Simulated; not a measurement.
Results of a calculation; reference values are marked as such.
Exchange energies: the exact (Fock) value of the Kohn-Sham orbitals and density-functional approximations, in hartree. Species: Zn+ [Ar] 3d10 4s1; In2+ [Kr] 4d10 5s1; Be [He] 2s2; Yb60+ [Ne]. Code: a radial shooting solver on a logarithmic mesh with Libxc functionals. Model: non-relativistic Kohn-Sham, r2SCAN, spin-polarised, spherical densities, point nucleus; meta-GGA in the generalised Kohn-Sham scheme. Every spin shell is full or empty, so the densities are truly spherical. Functionals are evaluated on that one density, not self-consistently.

[
 {"functional": "exact", "Zn+": "-69.3789", "In2+": "-153.422", "Be": "-2.66471", "Yb60+": "-117.181"},
 {"functional": "LDA", "Zn+": "-65.417", "In2+": "-145.87", "Be": "-2.3124", "Yb60+": "-107.70"},
 {"functional": "AM05", "Zn+": "-65.791", "In2+": "-146.40", "Be": "-2.3883", "Yb60+": "-108.99"},
 {"functional": "B86b", "Zn+": "-69.643", "In2+": "-153.39", "Be": "-2.6592", "Yb60+": "-116.65"},
 {"functional": "EV93", "Zn+": "-69.724", "In2+": "-152.99", "Be": "-2.7920", "Yb60+": "-117.88"},
 {"functional": "revTPSS", "Zn+": "-69.052", "In2+": "-152.00", "Be": "-2.6719", "Yb60+": "-116.04"},
 {"functional": "SCAN", "Zn+": "-69.687", "In2+": "-153.68", "Be": "-2.6600", "Yb60+": "-117.47"},
 {"functional": "Tao-Mo", "Zn+": "-69.163", "In2+": "-152.17", "Be": "-2.6807", "Yb60+": "-116.28"},
 {"functional": "TASK", "Zn+": "-67.682", "In2+": "-149.98", "Be": "-2.6122", "Yb60+": "-114.74"}
]

Timing: 4 timed runs behind this took 0.14 to 0.32 s of wall time each, on one thread (processor not recorded).
